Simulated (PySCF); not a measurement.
A series of related compounds: `ClC([C@@H](COC)C)=O`, C5H9ClO2; `C[C@H](CF)C(=O)Cl`, C4H6ClFO; `C(=C)C[C@@H](C)C(=O)Cl`, C6H9ClO; `C[C@@H](CC(F)(F)F)C(=O)Cl`, C5H6ClF3O; SMILES CC(C)C[C@H](C)C(=O)Cl, C7H13ClO; 2-methylvaleryl chloride (CCC[C@H](C)C(=O)Cl, C6H11ClO); SMILES O=C([C@@](CC(C)C)(C)F)Cl, C7H12ClFO; SMILES CC[C@H](C)C(=O)Cl, C5H9ClO.

- structure optimised with GFN2-xTB
- NMR shieldings at PBE0/pcSseg-1/GIAO
- run in PySCF
- single conformer, non-relativistic, one averaged value for each set of equivalent atoms, in vacuum

References, each an isolated molecule treated in the same way: HCl for $^{35}$Cl (σref 949.78).

Question: How does the $^{35}$Cl shift change along the series?

Answer: 
| compound | change | δ (ppm) | HOMO–LUMO gap (eV) |
| --- | --- | --- | --- |
| COC[C@@H](C)C(=O)Cl | iPr replaced by OCH3 | 464 | 6.80 |
| C[C@H](CF)C(=O)Cl | iPr replaced by F | 465 | 7.51 |
| C=CC[C@@H](C)C(=O)Cl | iPr replaced by vinyl | 531 | 6.67 |
| C[C@@H](CC(F)(F)F)C(=O)Cl | iPr replaced by CF3 | 459 | 7.53 |
| CC(C)C[C@H](C)C(=O)Cl | base | 395 | 7.39 |
| 2-methylvaleryl chloride | iPr replaced by C2H5 | 470 | 7.46 |
| CC(C)C[C@](C)(F)C(=O)Cl | H replaced by F | 436 | 7.37 |
| ethylmethylacetylchloride | iPr replaced by CH3 | 392 | 7.38 |

Run times: 8 timed runs behind this (PBE0/pcSseg-1 NMR shielding; inputs of 13 to 22 atoms) needed 14 s to 2.6 min of wall time each (median 61 s), on one thread of various Arm Neoverse and Intel Xeon processors (where recorded). Some hosts were shared, so the times are rough.
